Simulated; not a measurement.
Effect of the nuclear size on neutral nobelium, [Rn] 5f14 7s2. Calculated with a radial shooting solver on a logarithmic mesh with Libxc functionals: Dirac Kohn-Sham, BLYP, spin-unpolarised, spherical densities, finite nucleus; Fermi nuclear charge, rms radius 5.9 fm. The rms radius is varied about that value; shifts are against it.

\begin{tabular}{lrrrrrrrrr}
rms radius (fm) & total energy shift (eV) & density at nucleus (e/bohr^3) & 1s1/2 shift (meV) & 2s1/2 shift (meV) & 5p1/2 shift (meV) & 6s1/2 shift (meV) & 6p1/2 shift (meV) & 7s1/2 shift (meV) & 7p1/2 (empty) shift (meV) \\ \hline
4.8194 & -332 & 1.679e+07 & -124000 & -23400 & -43.9 & -81.6 & -1.85 & -3.28 & 1.86 \\
5.5096 & -122 & 1.524e+07 & -45500 & -8590 & -16.2 & -29.9 & -0.689 & -1.20 & 0.681 \\
5.8989 & 0 & 1.45e+07 & 0.000 & 0.000 & 0.000 & 0.000 & 0.000 & 0.000 & 0.000 \\
6.2764 & 120 & 1.386e+07 & 44900 & 8480 & 16.0 & 29.5 & 0.690 & 1.19 & -0.671 \\
7.3205 & 463 & 1.238e+07 & 173000 & 32600 & 62.0 & 114 & 2.71 & 4.57 & -2.58 \\
\end{tabular}

Slopes of the eigenvalues against <r^2> in GHz/fm^2, as finite differences over the two radii next to the reference (eigenvalue slopes, not the field-shift constants of lines): 1s1/2 2420000, 2s1/2 457000, 5p1/2 861, 6s1/2 1590, 6p1/2 36.9, 7s1/2 64.0, 7p1/2 (empty) -36.2.

Time and hardware: 5 timed runs behind this needed 0.2 to 0.3 s of wall time each (median 0.21 s), on one thread (processor not recorded).
